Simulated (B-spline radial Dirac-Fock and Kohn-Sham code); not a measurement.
Cross section and asymmetry of the 6s subshell of Cf

System: the Cf atom, [Rn] 5f8 6d2 7s2 (an excited configuration). The computed 6s threshold is 71.94 eV; without correlation, outer thresholds are uncertain by 1 to 2 eV. With an open shell the threshold is an average over the terms of the final ion.

Method: a relativistic central-field model (Hartree-Slater potential of the initial state, Latter tail, multipole expansion of the photon field, Dirac-Fock thresholds). Computed with a radial finite-basis atomic code. Interchannel coupling and autoionising resonances are not included, so magnitudes near threshold are approximate.

```
kinetic energy (eV)  σ (Mb)      β
                1.5   0.365  -0.07
                1.9   0.358  -0.08
                2.3   0.349  -0.09
                2.9   0.338  -0.11
                3.7   0.325  -0.13
                4.6   0.310  -0.16
                5.7   0.292  -0.19
                7.2   0.271  -0.24
                9.0   0.249  -0.29
               11.2   0.225  -0.36
               14.0   0.200  -0.44
               17.5   0.176  -0.53
               21.9   0.153  -0.62
               27.4   0.130  -0.72
               34.2   0.110  -0.79
               42.8  0.0923  -0.83
               53.5  0.0763  -0.82
               66.9  0.0631  -0.75
               83.7  0.0526  -0.60
              104.7  0.0441  -0.39
              130.9  0.0368  -0.15
              163.6  0.0305   0.09
              204.6  0.0252   0.31
              255.8  0.0206   0.53
              319.9  0.0166   0.73
              400.0  0.0131   0.90
```

The cross section shows no minimum in this range. It is largest at the lowest energy, 0.365 Mb. β ranges from -0.83 (at 42.8 eV) to 0.90.
